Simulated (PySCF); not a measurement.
# XPS shifts beside NMR shieldings

Compound: FeCp(CO)2(vinyl), C9H8FeO2 (singlet state).
Geometry (PBE0-D3(BJ)/def2-SVP, Å), atoms numbered from 1 in this order:
```
atom  x, y, z in Å
Fe1    0.2353    0.3422   -0.1972
C2    -0.7820    0.5167    1.6304
C3     0.1974    1.5578    1.5156
C4     1.4662    0.9508    1.3867
C5     1.2867   -0.4709    1.4217
C6    -0.0999   -0.7240    1.5842
H7    -1.8570    0.6516    1.7338
H8    -0.0050    2.6278    1.5129
H9     2.4152    1.4718    1.2673
H10    2.0728   -1.2200    1.3458
H11   -0.5717   -1.7041    1.6116
C12    1.4893    0.3362   -1.4137
O13    2.3145    0.3213   -2.2064
C14   -0.8407    1.3321   -1.1514
O15   -1.5572    1.9853   -1.7600
C16   -0.4550   -1.2597   -1.1012
C17   -1.5557   -1.4531   -1.8341
H18    0.1787   -2.1455   -0.9354
H19   -2.2628   -0.6548   -2.0861
H20   -1.8068   -2.4472   -2.2251
```

Binding energies: delta-SCF UKS SCAN, pcX-2 on the ionised atom (unc-x2c-TZVPall on a metal), pcseg-1 elsewhere, spin-free X2C in PySCF. Shieldings: GIAO B3LYP/pcSseg-1 (pcSseg-2 on Fe), non-relativistic, same geometry.

```json
{"atom": "C2", "isotropic shielding (ppm)": "95.8"}
{"atom": "C12", "isotropic shielding (ppm)": "-62.9"}
{"atom": "C16", "isotropic shielding (ppm)": "16.8"}
{"atom": "C17", "isotropic shielding (ppm)": "39.8"}
```

Q: What are the C 1s binding energies of these atoms?

A: 
```json
{"atom": "C17", "environment": "carbon bonded to C and 2 H", "C 1s (eV)": "289.11", "isotropic shielding (ppm)": "39.8"}
{"atom": "C16", "environment": "carbon bonded to C, Fe and H", "C 1s (eV)": "289.20", "isotropic shielding (ppm)": "16.8"}
{"atom": "C2", "environment": "carbon bonded to 2 C, Fe and H", "C 1s (eV)": "290.81", "isotropic shielding (ppm)": "95.8"}
{"atom": "C12", "environment": "carbon bonded to Fe and O", "C 1s (eV)": "292.76", "isotropic shielding (ppm)": "-62.9"}
```

Q: Among the listed atoms, is the one with the highest binding energy also the least shielded?

A: Yes: C12 has both (292.76 eV, -62.9 ppm).

By binding energy: C17 < C16 < C2 < C12. By shielding: C12 < C16 < C17 < C2.

Of atoms equivalent by bonding only the ionised one is listed; its partners' own values can differ in this conformer. Spin contamination (⟨S²⟩ against 0.75 for a pure doublet) is marked for C 1s of C12/C14 (0.99) and C 1s of C16 (0.87), which makes these values less certain. Geometry: PBE0-D3(BJ)/def2-SVP; no solvent, vibrations or thermal averaging. Metal 2p energies of this one-determinant scheme are less reliable than its 1s energies.

Cost: of two timed runs behind this (inputs of 20 atoms), the shorter needed 2 min of wall time and the longer 3.8 min, on one thread of Arm Neoverse V1. Among them: B3LYP/pcSseg-1 Fe:pcSseg-2 NMR shielding, 2 min. The hosts were shared with other jobs, which can slow a run.
